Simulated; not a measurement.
Results of a calculation; reference values are marked as such.
Fe4+, 22 electrons, occupied as [Ar] 3d4. Code: a radial shooting solver on a logarithmic mesh with Libxc functionals. Model: non-relativistic Kohn-Sham, r2SCAN, spin-polarised, spherical densities, point nucleus; open shells are filled with parallel spins first; meta-GGA in the generalised Kohn-Sham scheme.

Normalised radial functions P(r) = r R(r), r in bohr:

r           3s up  3d down
0.0035     0.0972   0.0000
0.004449   0.1205   0.0000
0.00561    0.1473   0.0000
0.007132   0.1797   0.0001
0.008995   0.2153   0.0001
0.01143    0.2557   0.0002
0.01442    0.2962   0.0005
0.01833    0.3357   0.0009
0.0233     0.3664   0.0018
0.02939    0.3792   0.0035
0.03736    0.3629   0.0067
0.04712    0.3057   0.0124
0.0599     0.1916   0.0231
0.07614    0.0165   0.0419
0.09603   -0.2003   0.0725
0.1221    -0.4374   0.1236
0.154     -0.6163   0.1987
0.1957    -0.6642   0.3097
0.2488    -0.4972   0.4557
0.3138    -0.1151   0.6215
0.3989     0.4298   0.7983
0.503      0.9330   0.9416
0.6395     1.2299   1.0215
0.8064     1.2006   1.0003
1.025      0.9087   0.8736
1.303      0.5302   0.6680
1.644      0.2381   0.4434
2.089      0.0734   0.2441
2.635      0.0156   0.1105
3.35       0.0019   0.0361

3s up: eigenvalue -156.15 eV, 2 radial nodes at r = 0.0776, 0.331 bohr, <r> = 0.801 bohr, 90 % of the charge inside 1.19 bohr. 3d down (empty): eigenvalue -59.233 eV, 0 radial nodes, <r> = 0.926 bohr, 90 % of the charge inside 1.52 bohr.

The run behind this took 0.08 s of wall time on one thread (processor not recorded).
